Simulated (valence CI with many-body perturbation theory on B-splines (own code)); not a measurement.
At3+: calculated level list

Method: relativistic CI+MBPT: four valence electrons over a frozen Dirac-Fock core [Xe] 4f14 5d10, a basis of 9 s, 9 p, 8 d, 6 f, 3 g, 1 h functions for each j, with the one-electron correlation potential Σ1, the two-electron term Σ2, the three-electron term Σ3, Breit, model QED; selected CI, second order for the rest, scaled by the run's own slope (own B-spline code, finite nucleus).

No measured spectrum was set against this ion. As an estimate, levels hold to about 250 cm⁻¹ or 0.2 % of their energy and the worst to 1 %, as in measured heavy ions of charge 2 to 7; those with d or f electrons hold less well.

Levels 1 to 36 of 36, with energies above the lowest level, (6s^2 6p1/2^2) J=0. "Leading %" is the weight of the configuration and term that name the level; weights of strongly mixed levels are sums over their largest components and can fall short, so below about 35 % the name and the second component can differ from the true leading terms, or belong to a minority configuration. In the jj column 3d3/2^4 stands for four electrons in 3d with j = 3/2. Lifetimes count E1, E2, E3, M1 and M2 decay at the calculated energies, and are blank where another channel may lead or the interval is too uncertain; long ones can be off by a factor of two.

```tsv
No.	Configuration	Term	J	E (cm⁻¹)	Leading %	g	Lifetime	Second component	Leading jj
1	6s2 6p2	3P	0	0.0	77			21 % 6s2 6p2 1S	6s^2 6p1/2^2 (96 %)
2	6s2 6p2	3P	1	26752	98	1.501	3.75 ms		6s^2 6p1/2 6p3/2 (98 %)
3	6s2 6p2	1D	2	31672	53	1.225	77.7 ms	44 % 6s2 6p2 3P	6s^2 6p1/2 6p3/2 (96 %)
4	6s2 6p2	3P	2	62843	53	1.276	1.46 ms	44 % 6s2 6p2 1D	6s^2 6p3/2^2 (96 %)
5	6s2 6p2	1S	0	75787	76		677 μs	21 % 6s2 6p2 3P	6s^2 6p3/2^2 (95 %)
6	6s 6p3	5S°	2	114070	60	1.764	9.90 ns	26 % 6s 6p3 3P°	6s 6p1/2^2 6p3/2 (77 %)
7	6s 6p3	3D°	1	129108	48	0.828	1.33 ns	16 % 6s 6p3 3P°	6s 6p1/2^2 6p3/2 (64 %)
8	6s 6p3	3D°	2	137827	34	1.395	5.19 ns	24 % 6s 6p3 5S°	6s 6p1/2 6p3/2^2 (59 %)
9	6s2 6p 6d	3F°	2	138735	63	0.809	4.34 ns	26 % 6s2 6p 6d 1D°	6s^2 6p1/2 6d3/2 (92 %)
10	6s 6p3	3D°	3	144081	35	1.230	978 ps	29 % 6s2 6p 6d 3F°	6s^2 6p1/2 6d5/2 (58 %)
11	6s2 6p 7s	3P°	0	145682	95		290 ps		6s^2 6p1/2 7s (95 %)
12	6s2 6p 7s	3P°	1	146411	65	1.343	258 ps	29 % 6s2 6p 7s 1P°	6s^2 6p1/2 7s (94 %)
13	6s2 6p 6d	3D°	1	153202	45	0.913	60.1 ps	16 % 6s2 6p 6d 1P°	6s^2 6p1/2 6d3/2 (70 %)
14	6s 6p3	3D°	2	154247	32	1.172	172 ps	24 % 6s2 6p 6d 3P°	6s^2 6p1/2 6d5/2 (50 %)
15	6s 6p3	3D°	3	154579	50	1.208	386 ps	38 % 6s2 6p 6d 3F°	6s 6p1/2 6p3/2^2 (50 %)
16	6s 6p3	3P°	0	159837	81		704 ps	14 % 6s2 6p 6d 3P°	6s 6p1/2 6p3/2^2 (81 %)
17	6s 6p3	3P°	1	163372	40	1.259	491 ps	24 % 6s 6p3 3D°	6s 6p1/2 6p3/2^2 (65 %)
18	6s 6p3	1D°	2	166335	34	1.165	154 ps	22 % 6s2 6p 6d 3D°	6s 6p1/2 6p3/2^2 (40 %)
19	6s2 6p 7p	3D	1	173992	69	0.672	1.95 ns	24 % 6s2 6p 7p 1P	6s^2 6p1/2 7p1/2 (96 %)
20	6s 6p3	3S°	1	174306	39	1.443	100 ps	26 % 6s 6p3 1P°	6s 6p1/2 6p3/2^2 (71 %)
21	6s2 6p 6d	3P°	2	175958	33	1.325	756 ps	27 % 6s2 6p 6d 1D°	6s^2 6p3/2 6d5/2 (67 %)
22	6s2 6p 6d	3F°	4	176623	96	1.250	3.23 ms		6s^2 6p3/2 6d5/2 (96 %)
23	5f 6s2 6p	3G	3	178792	66	0.837	3.44 ns	24 % 5f 6s2 6p 1F	5f5/2 6s^2 6p1/2 (95 %)
24	6s2 6p 7p	3P	0	178844	73		1.80 ns	24 % 6s2 6p 7p 1S	6s^2 6p1/2 7p1/2 (96 %)
25	6s2 6p 7s	1P°	1	180415	44	1.123	123 ps	22 % 6s2 6p 7s 3P°	6s^2 6p3/2 7s (66 %)
26	6s2 6p 7s	3P°	2	180759	91	1.486	287 ps		6s^2 6p3/2 7s (91 %)
27	6s2 6p 6d	3D°	3	181669	39	1.185	87.4 ps	28 % 6s2 6p 6d 3F°	6s^2 6p3/2 6d3/2 (70 %)
28	5f 6s2 6p	3D	3	181859	41	1.164	3.18 ns	35 % 5f 6s2 6p 3F	5f7/2 6s^2 6p1/2 (94 %)
29	5f 6s2 6p	3G	4	183120	48	1.101	4.15 ns	29 % 5f 6s2 6p 3F	5f7/2 6s^2 6p1/2 (93 %)
30	5f 6s2 6p	3F	2	183275	30	0.992	2.05 ns	25 % 6s2 6p 7p 3D	5f5/2 6s^2 6p1/2 (52 %)
31	6s2 6p 6d	3D°	2	184296	37	1.118	60.9 ps	20 % 6s 6p3 1D°	6s^2 6p3/2 6d3/2 (62 %)
32	6s2 6p 7p	3P	1	184389	48	1.457	1.09 ns	25 % 6s2 6p 7p 3S	6s^2 6p1/2 7p3/2 (96 %)
33	6s2 6p 6d	3P°	1	185035	47	1.217	83.4 ps	18 % 6s2 6p 6d 3D°	6s^2 6p3/2 6d3/2 (63 %)
34	6s2 6p 6d	3P°	0	185089	82		80.8 ps	14 % 6s 6p3 3P°	6s^2 6p3/2 6d3/2 (82 %)
35	6s2 6p 7p	3D	2	186038	30	1.018	1.33 ns	28 % 5f 6s2 6p 3F	6s^2 6p1/2 7p3/2 (53 %)
36	6s2 6p 6d	1F°	3	191502	57	1.128	80.1 ps	32 % 6s2 6p 6d 3D°	6s^2 6p3/2 6d5/2 (73 %)
```

Where two levels of one J and parity lie close, their mixing, g and order are uncertain.

The ionisation energy to 6s2 6p 2P°_1/2 of the next ion comes out as 39.814 eV (NIST: 39.65 eV (semi-empirical), further off than twice its uncertainty). All 36 levels together are meant to be complete up to 191592 cm⁻¹.

Run time: the run behind this took 2.2 min of wall time on one thread of Arm Neoverse V2. The host was shared, so the time is rough.
